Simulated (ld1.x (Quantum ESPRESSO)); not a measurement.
## Scattering properties, TM potential for manganese

manganese, norm-conserving Troullier–Martins (Kleinman–Bylander form), made with ld1.x (Quantum ESPRESSO) 7.5 (PBE, scalar-relativistic). Core [Ar], reference 3d5 4s1 4p1. Waves: 4s (bound): rc 2.50 bohr; 4p (bound): rc 3.00 bohr; 3d (bound): rc 1.00 bohr. Local part: all-electron potential smoothed inside 2.20 bohr (lloc = -2). Core correction: a·sin(br)/r model core inside 0.80 bohr.

The phase is arctan(r·u′/u) with u = r·R(r), unwrapped; energies in Ry, scanned from -3 to 5 Ry. A pole is an energy at which the radial function vanishes at the test radius. The pseudo phase is shifted by a multiple of π to meet the all-electron one at the reference energy, and phase errors are pseudo minus all-electron; the curves can meet again beyond the range given. Levels narrower than the energy grid can be missing from the lists of poles.

```tsv
channel	radius (bohr)	reference energy (Ry)	poles, all-electron	poles, pseudo	unbroken range about the reference energy with phases within 0.05 rad	phase error 1 Ry above the reference energy (rad)
s	3.24	-0.45	0.37	0.34, 2.74	below 1.2	-0.011
p	3.24	-0.16	1.10	1.03, 4.19	below 1.7	-0.012
d	3.24	-0.61	-0.56, 2.43	-0.56, 2.71	below 0.5	+0.034
```

Phases in the s channel:

| E (Ry) | all-electron | pseudo |
| --- | --- | --- |
| -3.00 | 1.367 | 1.367 |
| -2.52 | 1.341 | 1.340 |
| -2.04 | 1.300 | 1.299 |
| -1.56 | 1.226 | 1.225 |
| -1.08 | 1.037 | 1.035 |
| -0.60 | -0.047 | -0.048 |
| -0.12 | -1.339 | -1.341 |
| 0.36 | -1.568 | -1.575 |
| 0.84 | -1.677 | -1.697 |
| 1.32 | -1.778 | -1.851 |
| 1.80 | -1.940 | -2.587 |
| 2.28 | -2.431 | -4.466 |
| 2.76 | -3.873 | -4.718 |
| 3.24 | -4.390 | -4.878 |
| 3.72 | -4.544 | -5.263 |
| 4.20 | -4.619 | -7.117 |
| 4.68 | -4.666 | -7.604 |

Cost: the calculation behind this took 2.9 s (wall time) on one thread (processor not recorded).
